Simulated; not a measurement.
Someone proposes this structure and relaxes it. TiF4 (intended: bonds Ti1–F2, Ti1–F3, Ti1–F4, Ti1–F5), bond Ti1-F5 stretched by 0.5 A.

```xyz
5

Ti     0.0489    -0.0672    -0.0555
F      1.1507     0.7283    -1.0631
F      0.8813    -1.1363     0.9574
F     -1.0572    -0.9311    -1.0001
F     -1.0239     1.4065     1.1614
```
Charge 0, spin multiplicity 3.

Level of theory: B3LYP (VWN5)/def2-TZVP, unrestricted.

After 11 energy evaluations the energy has fallen by 2.09 eV and the intended bonds are there. The end point (C2v): minimum.

Final geometry:
```xyz
5

Ti    -0.0385    -0.3358     0.0030
F      0.8473     1.2768    -0.7038
F      0.9518    -1.3087     1.1120
F     -1.2244    -1.0788    -1.0917
F     -0.5365     1.4466     0.6806
```

At the end point <S²> = 2.01. The multiplicity was held at 3; other spin states were not computed. This triplet is an excited state: the ground state of TiF4 (d0) is a tetrahedral closed-shell singlet, and the C2v minimum belongs to the triplet only. Bonds are judged by distance (1.2 times the sum of covalent radii, 1.32 for bridging hydrogen, 1.5 where pieces are held stiffly; atoms across a flat four-ring of two O, N, S or halogen bridges, and doubly bridged s-block atoms, are not joined).
